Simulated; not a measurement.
`BC1(F)CC1` + H₂ → `BC1CC1` + H–F at 298.15 K and 1 bar (hydrogenolysis of a C–F bond).

Program: an electronic-structure code. Geometries: PBE0-D4/def2-TZVP. ΔE: electronic, gas phase. CBS: MP2 limit from def2 TZ/QZ plus the TZ coupled-cluster correction, frozen cores. This one scheme is used for every species.

| species | CCSD(T)/CBS energy (Eh) | H − E (kJ/mol) | S (J/(mol·K)) |
| --- | --- | --- | --- |
| `BC1(F)CC1` | -242.29575 | 237.8 | 304.9 |
| H₂ | -1.17544 | 35.1 | 130.4 |
| `BC1CC1` | -143.11681 | 257.8 | 288.3 |
| H–F | -100.39570 | 33.5 | 173.6 |

H − E and S are ideal-gas, rigid-rotor, harmonic terms from PBE0-D4/def2-TZVP. For small species the MP2-based limit differs from directly extrapolated CCSD(T) by up to some mEh (0.8 for H₂); such offsets cancel only in part. 1 Eh = 2625.50 kJ/mol, R = 8.31446 J/(mol·K).

Task: By hand: ΔE, ΔH, ΔS and ΔG.

Result: ΔE = (-143.11681) + (-100.39570) − (-242.29575) − (-1.17544) = -0.04132 Eh = -108.5 kJ/mol. Δ(H − E) = 257.8 + 33.5 − 237.8 − 35.1 = 18.4, so ΔH = -90.1 kJ/mol. ΔS = 288.3 + 173.6 − 304.9 − 130.4 = 26.6 J/(mol·K). ΔG = -90.1 − 298.15 × (26.6)/1000 = -98.0 kJ/mol.

Task: By hand: the equilibrium constant, and the temperature at which ΔG would vanish if ΔH and ΔS stayed fixed.

Result: log₁₀ K = −ΔG/(RT ln 10) = 17.2. ΔH and −TΔS have one sign here, so there is no such temperature.

ΔH outweighs TΔS. A doubt of 5 kJ/mol in ΔE shifts log₁₀ K by 0.9 here. These are equilibria of isolated gas molecules and say nothing of rates. Largest T1 diagnostic: 0.011 (customary marks: 0.02 for closed shells, 0.045 for open ones).

Wall-clock times of runs on species here (2 to 11 atoms): PBE0-D4/def2-TZVP relaxation (4 runs), 0.15 to 23 s each; PBE0-D4/def2-TZVP vibrational analysis (4 runs), 0.15 s to 2.6 min each. They ran on 2 to 4 threads of Arm Neoverse V1 or Arm Neoverse V2 (where recorded). Some hosts were shared with other jobs. The program was a development build.
